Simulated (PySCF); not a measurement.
## C6H12BNO: core ionisation energies

C6H12BNO.
SMILES with atom numbers: `[CH3:1][C:2]#[C:3][CH2:4][C@@H:5]([CH3:6])[O:7][BH:8][NH2:9]`

Structure used (PBE0-D3(BJ)/def2-SVP), in Å, numbered top down from 1:
```
atom  x, y, z in Å
C1     2.8746    2.2895    0.5710
C2     2.3250    0.9709    0.3027
C3     1.8349   -0.1192    0.0991
C4     1.1972   -1.4044   -0.1512
C5    -0.2826   -1.2915   -0.5410
C6    -0.8601   -2.6451   -0.9090
O7    -1.0298   -0.7754    0.5331
B8    -1.4305    0.5274    0.6531
N9    -1.0434    1.5643   -0.2115
H10    3.5322    2.6301   -0.2441
H11    3.4630    2.2950    1.5019
H12    2.0650    3.0284    0.6848
H13    1.7366   -1.9387   -0.9521
H14    1.2623   -2.0358    0.7518
H15   -0.3614   -0.6202   -1.4175
H16   -1.9196   -2.5415   -1.1825
H17   -0.7962   -3.3301   -0.0499
H18   -0.3209   -3.0915   -1.7577
H19   -2.1967    0.7645    1.5606
H20   -0.2913    1.4873   -0.8833
H21   -1.3766    2.5071   -0.0734
```

Level of theory: delta-SCF UKS SCAN, pcX-2 on the ionised atom, pcseg-1 elsewhere, spin-free X2C (PySCF). Each binding energy is the total energy of the core-ionised species, with the hole localised on one atom, minus that of the ground state; both are solved self-consistently, so orbital relaxation is included.

Question: Give the core binding energies atom by atom.

Answer: 
```tsv
atom(s)	bonded to	level	binding energy (eV)	above the level's lowest (eV)	count
O7	C and B	O 1s	537.85	0.00	1
N9	2 H and B	N 1s	404.73	0.00	1
C5	O, 2 C and H	C 1s	292.05	+2.12	1
C1	C and 3 H	C 1s	291.51	+1.58	1
C4	2 C and 2 H	C 1s	291.18	+1.25	1
C6	C and 3 H	C 1s	290.56	+0.63	1
C2	C (triple bond) and C	C 1s	289.96	+0.03	1
C3	C (triple bond) and C	C 1s	289.93	0.00	1
B8	O, N and H	B 1s	196.03	0.00	1
```

Lowest listed C 1s: C3, bonded to C (triple bond) and C. Highest, 2.12 eV above it: C5, bonded to O, 2 C and H. Summing the Pauling electronegativity differences to the bonded atoms, each weighted by its formal bond order, gives 0.00 for the lowest site and +0.54 for the highest; no listed site has a larger sum than the highest. The smallest sum, -1.05, belongs to C6, 0.63 eV above the lowest. The values 289.93 and 289.96 eV lie too close for their order to be trusted.

Question: Which photon energy gives electrons from C 1s of C5 a kinetic energy of 100 eV, and what is their de Broglie wavelength?

Answer: hν = 292.05 + 100 = 392.05 eV, recoil neglected; λ = 12.264 Å/√(E/eV) = 1.23 Å.

One conformer (not necessarily the lowest) at the PBE0-D3(BJ)/def2-SVP geometry, without solvent, vibrations or thermal averaging.

The run took 7.2 min wall on an Arm Neoverse N1 with one thread, on a shared host, and the process peaked at 0.68 GiB of memory.
